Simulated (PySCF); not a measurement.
Compound: Zr(C5H4CHO)Cl3, C₆H₅Cl₃OZr (singlet state).
SMILES: `O=C[c-]12->[Zr+]345([Cl])([Cl])([Cl])<-[cH]([cH]->3[cH]->41)[cH]->52`

The closed-shell ground state was solved at several levels (PySCF, density fitting, gas phase). Isolated species at its PBE0-D3(BJ)/def2-SVP geometry, gas phase. Atoms past krypton carry effective core potentials; spin–orbit coupling is left out.

```tsv
level	basis functions	HOMO (eV)	LUMO (eV)	gap (eV)	dipole (D)
PBE0/pcSseg-1 (def2-TZVP on Zr)	256	-8.16	-2.88	5.28	4.57
KT2/pcSseg-1 (def2-TZVP on Zr)	256	-6.64	-3.70	2.94	4.30
```

(1) Estimate the row for B3LYP/def2-SVPD, a basis of 298 functions; the other rows only guide the guess.

(2) Over all these levels, which gives the widest orbital gap and which the narrowest?

(3) How far do the dipole and the HOMO energy spread over the levels?

Results:

(1) HOMO -7.90 eV, LUMO -3.07 eV, gap 4.83 eV, dipole 4.52 D.

(2) PBE0/pcSseg-1 (def2-TZVP on Zr) (global hybrid, 25 % exact exchange) has the widest, 5.28 eV, and KT2/pcSseg-1 (def2-TZVP on Zr) (GGA) the narrowest, 2.94 eV. The two share the basis. From the narrowest to the widest the HOMO moves by -1.52 eV and the LUMO by +0.82 eV.

(3) The dipole runs from 4.30 to 4.57 D (mean 4.46 D) and the HOMO from -8.16 to -6.64 eV.

Wall times with 16 atoms in the input: PBE0/pcSseg-1 Zr:def2-TZVP NMR shielding, 79 s; KT2/pcSseg-1 Zr:def2-TZVP NMR shielding, 86 s; TDDFT B3LYP/def2-SVPD, 12 min. They ran on one thread of Arm Neoverse V2. The times give a sense of scale, and aren't a controlled comparison. The hosts were shared with other jobs, which can slow a run.
